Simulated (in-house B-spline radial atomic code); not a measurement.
RPA and G0W0 on B3LYP (VWN-RPA): Mc³⁺

Configuration [Rn] 5f14 6d10 7s2, mean-field start B3LYP (VWN-RPA). Computed with a B-spline radial code for spherical atoms: all electrons, scalar-relativistic (spin-free one-electron X2C), finite nucleus, each spin shell either full or empty, empty states to l = 9 with an (l + 1/2)⁻⁴ tail; G0W0 by contour deformation at full frequency.

The configuration is carried over from the isoelectronic series.

Without the two-electron picture change, the correlation of inner shells comes somewhat too large for so heavy an element.

Command:
```bash
python run_gw.py task.json out
```
Settings (radii: box in bohr, nucleus in fm):
```
Z                        115
electrons                112
configuration            [Rn] 5f14 6d10 7s2
hamiltonian              x2c
method                   b3lyp
lmax                     9
rms_radius               6.10357
spin_polarised           False
box_radius               14.14
intervals                67
ion_configuration        [Rn] 5f14 6d10 7s1
```

Time taken, with all properties: 36 s on 1 thread of Arm Neoverse N1, with other jobs on the host.

Energies (hartree):

| term | value |
| --- | --- |
| mean-field total | -50565.59016 |
| Hartree-Fock functional on these orbitals | -50548.55285 |
| direct second order | -12.487 |
| second-order exchange | 2.9817 |
| SOSEX correction | 2.8313 |

Q: What is the RPA correlation energy, and what remains with SOSEX?

A: RPA gives -11.05 hartree (-2.68 eV per electron); RPA + SOSEX gives -8.2182, and the second-order doubles -9.5057 hartree (no singles). SOSEX takes back 26 % of the RPA value.

Quasi-particle levels (eV):

| level | occupied | mean field | Σx - vxc | Σc | QP weight | G0W0 |
| --- | --- | --- | --- | --- | --- | --- |
| 7s | yes | -44.03 | -3.02 | ? | ? | ? |
| 6d | yes | -48.96 | -5.61 | -0.39 | 0.943 | -54.96 |
| 7p | no | -25.569 | 4.23 | -1.29 | 0.971 | -22.627 |

G0W0 = mean field + (Σx - vxc) + Σc, with Σc (partial-wave tail included) taken at the quasi-particle energy. Only the outer levels were computed. Levels of low weight are left out.

Q: Where does G0W0 put 7s?

A: At -48.95 eV, with Σc = -1.91 eV and a quasi-particle weight of 0.959.

Q: What does it cost to remove one electron (to [Rn] 5f14 6d10 7s1) by differences of total energies, each species on its own start (correlation terms add to the Hartree-Fock functional)?

A: B3LYP (VWN-RPA) 48.21 eV, Hartree-Fock functional 46.39 eV, + RPA 48.72 eV, + RPA + SOSEX 48.27 eV, + second order 49.90 eV.
